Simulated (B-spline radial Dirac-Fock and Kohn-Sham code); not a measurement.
# Compton profile of Lr³³⁺

System: the Lr³³⁺ ion, configuration 1s2 2s2 2p6 3s2 3p6 3d10 4s2 4p6 4d10 4f14 5s2 5p6 5d2.

Calculated with a radial finite-basis atomic code, using the impulse approximation on relativistic Hartree-Fock (Dirac-Fock) wave functions, averaged over the configuration. pz is in atomic units of momentum; subshell profiles are per electron, for a selection of subshells; open shells are spread over both j values by their weights.

```
  pz   J total   J 4s1/2   J 4d3/2   J 5p1/2   J 5d5/2
   0     3.442    0.0939    0.0484     0.109    0.0951
0.46     3.428    0.0929    0.0484     0.109    0.0951
0.67     3.412    0.0918    0.0484     0.109    0.0951
0.97     3.378    0.0897    0.0484     0.108    0.0950
 1.4     3.306    0.0853    0.0484     0.106    0.0948
 2.1     3.129    0.0758    0.0483    0.0977    0.0928
   3     2.821    0.0608    0.0481    0.0762    0.0833
 4.4     2.335    0.0378    0.0467    0.0364    0.0510
 6.5     1.845    0.0164    0.0395    0.0121    0.0128
 9.4     1.306    0.0105    0.0225   0.00990   0.00750
  14    0.7077   0.00779   0.00506   0.00198   0.00260
  20    0.3686   0.00187   0.00215   0.00121  0.000629
  29    0.1651   0.00103   0.00158  0.000355  0.000476
  43   0.06282  0.000367  0.000387  7.21e-05  0.000108
  63   0.02248  4.09e-05  4.51e-05  5.40e-05  1.07e-05
  92  0.008130  3.00e-05  3.45e-06  1.78e-05    < 1e-6
 130  0.003162  1.78e-05    < 1e-6  4.50e-06    < 1e-6
```

J(0) = 3.442. The 5p3/2 subshell gives the largest part, 14 %.

Mean momentum ⟨p⟩ by subshell (a.u.): 1s1/2 142, 2s1/2 50.0, 2p1/2 64.2, 2p3/2 47.3, 3s1/2 24.2, 3p1/2 28.7, 3p3/2 23.7, 3d3/2 28.4, 3d5/2 27.0, 4s1/2 13.1, 4p1/2 14.8, 4p3/2 12.8, 4d3/2 14.5, 4d5/2 13.9, 4f5/2 15.5, 4f7/2 15.3, 5s1/2 7.53, 5p1/2 8.20, 5p3/2 7.40, 5d3/2 8.02, 5d5/2 7.82.
